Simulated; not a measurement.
Results of a calculation; reference values are marked as such.
All-electron atom: a nucleus of charge 99.6 with 98 electrons in [Rn] 5f11 7s1.

Level of theory: Dirac Kohn-Sham, BLYP, spin-unpolarised, spherical densities, finite nucleus; open shells fill j = l - 1/2 first; Fermi nuclear charge, rms radius 5.85 fm (estimated from 0.836 A^(1/3) + 0.57 fm) (a radial shooting solver on a logarithmic mesh with Libxc functionals).

Energy parts (Ry):
part                        energy
total                  -69031.0346
kinetic                 88597.6024
electron-nucleus      -181868.2409
Hartree                 25354.5679
exchange-correlation    -1114.9641

Orbitals (lengths in bohr, moments of r in powers of bohr; r(max) is where P^2 peaks):
[
 {"orbital": "1s1/2", "occ.": "2", "eigenvalue (Ry)": "-10343.87", "r(max)": "0.006979", "small-component weight": "1.54e-01"},
 {"orbital": "2s1/2", "occ.": "2", "eigenvalue (Ry)": "-1993.548", "r(max)": "0.04282", "small-component weight": "3.68e-02"},
 {"orbital": "2p1/2", "occ.": "2", "eigenvalue (Ry)": "-1930.781", "r(max)": "0.02976", "small-component weight": "3.71e-02"},
 {"orbital": "2p3/2", "occ.": "4", "eigenvalue (Ry)": "-1509.865", "r(max)": "0.03973", "small-component weight": "3.02e-02"},
 {"orbital": "3s1/2", "occ.": "2", "eigenvalue (Ry)": "-516.3737", "r(max)": "0.1215", "small-component weight": "1.28e-02"},
 {"orbital": "3p1/2", "occ.": "2", "eigenvalue (Ry)": "-486.9803", "r(max)": "0.1117", "small-component weight": "1.28e-02"},
 {"orbital": "3p3/2", "occ.": "4", "eigenvalue (Ry)": "-387.9988", "r(max)": "0.1314", "small-component weight": "1.07e-02"},
 {"orbital": "3d3/2", "occ.": "4", "eigenvalue (Ry)": "-341.5919", "r(max)": "0.1003", "small-component weight": "1.06e-02"},
 {"orbital": "3d5/2", "occ.": "6", "eigenvalue (Ry)": "-322.5117", "r(max)": "0.1054", "small-component weight": "1.02e-02"},
 {"orbital": "4s1/2", "occ.": "2", "eigenvalue (Ry)": "-138.1093", "r(max)": "0.2693", "small-component weight": "4.79e-03"},
 {"orbital": "4p1/2", "occ.": "2", "eigenvalue (Ry)": "-124.3947", "r(max)": "0.2644", "small-component weight": "4.69e-03"},
 {"orbital": "4p3/2", "occ.": "4", "eigenvalue (Ry)": "-97.57407", "r(max)": "0.3015", "small-component weight": "3.91e-03"},
 {"orbital": "4d3/2", "occ.": "4", "eigenvalue (Ry)": "-75.87025", "r(max)": "0.2881", "small-component weight": "3.69e-03"},
 {"orbital": "4d5/2", "occ.": "6", "eigenvalue (Ry)": "-71.09775", "r(max)": "0.2983", "small-component weight": "3.51e-03"},
 {"orbital": "4f5/2", "occ.": "6", "eigenvalue (Ry)": "-42.49443", "r(max)": "0.2491", "small-component weight": "3.17e-03"},
 {"orbital": "4f7/2", "occ.": "8", "eigenvalue (Ry)": "-41.17229", "r(max)": "0.2535", "small-component weight": "3.09e-03"},
 {"orbital": "5s1/2", "occ.": "2", "eigenvalue (Ry)": "-32.45330", "r(max)": "0.5483", "small-component weight": "1.66e-03"},
 {"orbital": "5p1/2", "occ.": "2", "eigenvalue (Ry)": "-26.78713", "r(max)": "0.5593", "small-component weight": "1.56e-03"},
 {"orbital": "5p3/2", "occ.": "4", "eigenvalue (Ry)": "-19.85710", "r(max)": "0.6332", "small-component weight": "1.26e-03"},
 {"orbital": "5d3/2", "occ.": "4", "eigenvalue (Ry)": "-11.54943", "r(max)": "0.6706", "small-component weight": "1.04e-03"},
 {"orbital": "5d5/2", "occ.": "6", "eigenvalue (Ry)": "-10.52263", "r(max)": "0.6938", "small-component weight": "9.78e-04"},
 {"orbital": "5f5/2", "occ.": "6", "eigenvalue (Ry)": "-1.48738", "r(max)": "0.8241", "small-component weight": "5.22e-04"},
 {"orbital": "5f7/2", "occ.": "5", "eigenvalue (Ry)": "-1.34397", "r(max)": "0.8416", "small-component weight": "4.94e-04"},
 {"orbital": "6s1/2", "occ.": "2", "eigenvalue (Ry)": "-5.36927", "r(max)": "1.149", "small-component weight": "4.03e-04"},
 {"orbital": "6p1/2", "occ.": "2", "eigenvalue (Ry)": "-3.67503", "r(max)": "1.243", "small-component weight": "3.23e-04"},
 {"orbital": "6p3/2", "occ.": "4", "eigenvalue (Ry)": "-2.59092", "r(max)": "1.458", "small-component weight": "2.24e-04"},
 {"orbital": "7s1/2", "occ.": "1", "eigenvalue (Ry)": "-1.04553", "r(max)": "2.894", "small-component weight": "5.76e-05"}
]

The highest occupied level is 7s1/2 at -14.225 eV. Summed over all electrons, <r^2> = 62.68 bohr^2, which gives a Langevin (diamagnetic) susceptibility term of -49.6 x 10^-6 cm^3/mol.

Run time: the calculation behind this took 0.2 s on one thread (processor not recorded).
